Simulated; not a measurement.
Reactions of C4H10Si, SMILES `C[Si]1(C)CC1`.

Gas-phase electronic energies from the program, PBE0-D4/def2-TZVP geometries. CBS: MP2 limit from def2 TZ/QZ plus the TZ coupled-cluster correction, frozen cores. This one scheme is used for every species, atoms too. DFT in def2-TZVPP. Open shells (•) are unrestricted, without spin–orbit coupling. Spin–orbit coupling would lower the free atoms: a little for C, Si. One conformer a species, not always the lowest.

```tsv
reaction	CCSD/CBS(def2) (kcal/mol)	B2PLYP (kcal/mol)
`C[Si]1(C)CC1` → 4 C• + 10 H• + Si•	1358.4	1361.3
`C[Si]1(C)CC1` + HCl → `C[Si]1(Cl)CC1` + CH₄	-25.1	-25.9
`C[Si]1(C)CC1` → `C[SiH2]C1CC1`	5.9	6.4
`C[Si]1(C)CC1` + `[AlH3]` → `C[Si]1([AlH2])CC1` + CH₄	-5.1	-6.1
`C[Si]1(C)CC1` → `C1CC[SiH2]C1`	-11.9	-9.9
```

Q: Give the CCSD(T)/CBS values in the same order. (Estimate.)

A: The calculation gave: 1374.5, -25.0, 6.6, -6.1, -11.4 kcal/mol.

Largest T1 diagnostic: 0.012, for `C[Si]1([AlH2])CC1`.

Wall-clock times of runs on species here: CCSD(T)/def2-TZVPP single point (8 runs), 0.25 s to 16 min each. They ran on 2 to 4 threads of various AMD EPYC, Arm Neoverse and Intel Xeon processors (where recorded). Some shared hosts; development build.
